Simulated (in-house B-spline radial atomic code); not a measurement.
Radial electron density of Am⁶⁺, [Rn] 5f3. Computed with a radial B-spline atomic code at the basis-set limit: scalar-relativistic (X2C) RPBE, spin-polarised, spherical fractional occupations, Fermi nucleus of rms radius 5.9048 fm.

One-electron X2C: radii and densities carry no picture-change correction, so inner-shell <1/r> comes out high (for 1s by about 2 % at Z = 33, 5 % at 54, 10 % at 75, 30 % at 118) and <r> low.

Columns: r (bohr), 4πr²n(r) (electrons per bohr), bar.

```
0.000211    7.763 ##
0.000261    10.08 ##
0.000324    13.04 ###
0.000402    16.74 ####
  0.0005    21.41 #####
 0.00062    27.12 ######
0.000769    34.13 ########
0.000955    42.69 ##########
 0.00119    53.09 ############
 0.00147    64.78 ###############
 0.00183    78.57 ##################
 0.00227    93.48 ######################
 0.00281    108.9 #########################
 0.00349    124.1 #############################
 0.00433    137.2 ################################
 0.00538    146.4 ##################################
 0.00667    149.8 ###################################
 0.00828    146.5 ##################################
  0.0103    137.4 ################################
  0.0128    126.6 ##############################
  0.0158    120.7 ############################
  0.0197    126.4 ##############################
  0.0244    145.7 ##################################
  0.0303    171.7 ########################################
  0.0376    188.2 ############################################
  0.0466    182.1 ###########################################
  0.0579    159.5 #####################################
  0.0718    147.8 ###################################
  0.0892    163.6 ######################################
   0.111    182.2 ###########################################
   0.137    164.9 #######################################
    0.17    124.6 #############################
   0.212    114.5 ###########################
   0.263    131.9 ###############################
   0.326      120 ############################
   0.404    77.17 ##################
   0.502    49.19 ############
   0.623    43.27 ##########
   0.773       35 ########
    0.96    22.68 #####
    1.19    15.14 ####
    1.48    10.24 ##
    1.83    5.279 #
    2.28     1.62 
    2.83   0.2875 
    3.51  0.02521 
    4.35 0.0009194 
     5.4 1.155e-05
```

On this grid the curve has 4 maxima, near 0.00667, 0.0376, 0.111, 0.263 bohr.

The 6p up radial function P(r) = rR(r), positive near the nucleus:

| r (bohr) | P |
| --- | --- |
| 0.000324 | 0.001004 |
| 0.0005 | 0.001764 |
| 0.000769 | 0.003114 |
| 0.00119 | 0.005619 |
| 0.00183 | 0.01018 |
| 0.00281 | 0.01854 |
| 0.00433 | 0.03376 |
| 0.00667 | 0.06012 |
| 0.0103 | 0.1021 |
| 0.0158 | 0.1563 |
| 0.0244 | 0.1998 |
| 0.0376 | 0.1667 |
| 0.0579 | -0.01209 |
| 0.0892 | -0.2432 |
| 0.137 | -0.1581 |
| 0.212 | 0.2939 |
| 0.326 | 0.1971 |
| 0.502 | -0.4899 |
| 0.773 | -0.151 |
| 1.19 | 0.8561 |
| 1.83 | 0.7936 |
| 2.83 | 0.1995 |
| 4.35 | 0.01122 |

Time and hardware: the calculation behind this took 0.29 s on one thread (processor not recorded).
